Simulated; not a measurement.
Input:

Input:
```yaml
crystal:
  periodic: [false, false, false]
  atoms:
    - {symbol: F, position_ang: [0.02139088, 0.93579457, -0.74722880]}
    - {symbol: H, position_ang: [-0.75507352, 0.34031639, -0.72883274]}
    - {symbol: H, position_ang: [0.76144240, 0.38614745, -0.75564596]}
    - {symbol: F, position_ang: [0.17648510, -0.66811813, 0.70134903]}
    - {symbol: H, position_ang: [-0.20580493, -1.02862320, 1.50581747]}
basis:
  gaussian:
    orbitals: def2-TZVP
hamiltonian:
  xc: b3lyp
  dispersion: d3bj
total_charge: 1
relax: {f_tol: 0.002, max_steps: 150}
```

Problem. Which total energy does the run end on?

Solution. -201.23259 Eh (B3LYP-D3(BJ)/def2-TZVP). The basis has 80 functions.
